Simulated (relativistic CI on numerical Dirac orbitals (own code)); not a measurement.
## What each ingredient does to the levels of U LXXXIV

Base calculation: Dirac-Coulomb-Breit CI, separate exchange-only KLI orbitals for each configuration, model QED (radiative potential, 1s self-energy scaled to tabulated hydrogen-like ionisation energies), unscaled Slater integrals.

Configurations in the expansion (outside the closed core 1s2): 2s2 2p5, 2s 2p6, 2s2 2p4 3s, 2s2 2p4 3p, 2p6 3s, 2s2 2p4 3d, 2p6 3p, 2p6 3d, 2s 2p5 3s, 2s 2p5 3p, 2s 2p5 3d, 2s2 2p4 4s, 2s2 2p4 4p, 2s2 2p4 4d, 2s2 2p4 4f, 2s2 2p3 3s2. Levels of other configurations are missing.

Variants: (1) one mean potential for all configurations. Shifts of the energy above 2s2 2p5 2P°_3/2, in eV, for the lowest level and the first level of each name with at least 55 % of one term (blank where a level changes its place among those of its configuration and J or its character, or is not in the variant):

| Level | Base | Δ(1) |
| --- | --- | --- |
| 2s2 2p5 2P°_3/2 | 0.0 | 0.0 |
| 2s2 2p5 2P°_1/2 | 3915.9 | -0.2 |
| 2s 2p6 2S_1/2 | 4601.9 | +0.6 |
| 2s2 2p4 3s 4P_5/2 | 13046.6 | -3.6 |
| 2s2 2p4 3s 2P_3/2 | 13061.8 | -3.5 |
| 2s2 2p4 3s 2S_1/2 | 13138.1 | -3.9 |
| 2s2 2p4 3p 2P°_1/2 | 13329.3 | -3.6 |
| 2s2 2p4 3p 4D°_7/2 | 14357.9 | -3.2 |
| 2s2 2p4 3d 2D_3/2 | 14640.0 | -4.0 |
| 2s2 2p4 3d 4F_9/2 | 14793.2 | -3.6 |
| 2s2 2p4 3d 2P_1/2 | 14812.8 | -3.6 |
| 2s2 2p4 3s 4P_3/2 | 16985.8 | -2.1 |
| 2s2 2p4 3s 2P_1/2 | 16998.9 | -2.1 |
| 2s2 2p4 3s 2D_5/2 | 17004.2 | -2.1 |
| 2s2 2p4 3s 2D_3/2 | 17014.1 | -2.1 |
| 2s 2p5 3s 4P°_5/2 | 17574.4 | -2.4 |
| 2s 2p5 3s 2P°_3/2 | 17614.2 | -2.2 |
| 2s 2p5 3s 2P°_1/2 | 17704.4 | -2.5 |
| 2s 2p5 3p 2D_3/2 | 17895.8 | -2.6 |
| 2s2 2p4 3p 2F°_7/2 | 18311.5 | -1.9 |
| 2s2 2p4 3d 4D_1/2 | 18482.4 | -2.3 |
| 2s2 2p4 3d 4F_5/2 | 18500.4 | -2.2 |

At this charge energies of transitions that change n are usually good to better than 1 %, and those within a shell (Δn = 0) to a few per cent.

Ionisation energy from one configuration of each of the two ions, the ground ones as tabulated or assumed: base 25675.6 eV. The NIST ASD value (theoretical) is 25680 ± 190 eV.

LS names give the leading component of a level, which can be under half, so a name can repeat, a term be missing and a line seem to break the LS rules.

Cost: of two timed runs behind this, the shorter needed 0.38 s of wall time and the longer 0.5 s, on one thread (processor not recorded).
